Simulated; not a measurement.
## Which method gave which barrier?

Saddle point of CH7NOSi, singlet (CH₇NOSi ([CH3][SiH]([NH2])[OH]) → CH₄OSi ([CH3][SiH][O]) + NH₃ (still joined by a long Si–N bond); bonds formed: N2–H4; bonds broken: O3–H4; bonds weakened to dative contacts: Si1–N2), PBE0-D4/def2-TZVP structure:

```
atom    x (Å)    y (Å)    z (Å)
 Si1  -0.4189   0.5690  -0.1466
  N2   1.4032   0.3543  -0.5381
  O3   0.0329   1.7737   0.7728
  H4   1.2318   1.2707   0.2278
  H5  -1.0851   0.8413  -1.4529
  C6  -1.0920  -1.0047   0.5757
  H7   1.7500   0.6116  -1.4537
  H8   1.9169  -0.4410  -0.1798
  H9  -2.1158  -0.8370   0.9219
 H10  -0.5037  -1.3292   1.4373
 H11  -1.1193  -1.8089  -0.1644
```

Computed with an electronic-structure code (basis: def2-TZVPP, with def2-QZVPP for the basis limit); correlated methods freeze the cores. Extrapolation: Hartree–Fock as exp(−7.88 √X), correlation as X^−2.97. Four methods, as single points on the PBE0-D4 structures, gave these electronic barriers from the start structure: 1.376, 1.657, 1.987, 2.345 eV.

(1) The methods were, in alphabetical order, BHLYP-D4, HF, r2SCAN-D4, SPW92. Which gave which? (A judgement: the text doesn't fix the answer.)

The T1 diagnostic stays at or below 0.015.

## Answers

(1) The calculation gives: SPW92 1.376; r2SCAN-D4 1.657; BHLYP-D4 1.987; HF 2.345 eV. For comparison, CCSD(T) at an estimated basis limit (MP2 extrapolated from triple and quadruple zeta, plus CCSD(T) − MP2 in triple zeta) gives 1.813 eV.

Labels in which every atom is bracketed show which atoms are joined, not bond orders.

For scale, one of the runs: CCSD(T)/def2-TZVPP, 233 basis functions, launched by `dft run in.yaml --threads 4 --pin off --events-out ev --progress --plain --max-ram 9574MiB`. The run took 79 s on 4 CPU threads of an Arm Neoverse V1 (shared host), with 4.2 GiB of host memory at its peak.
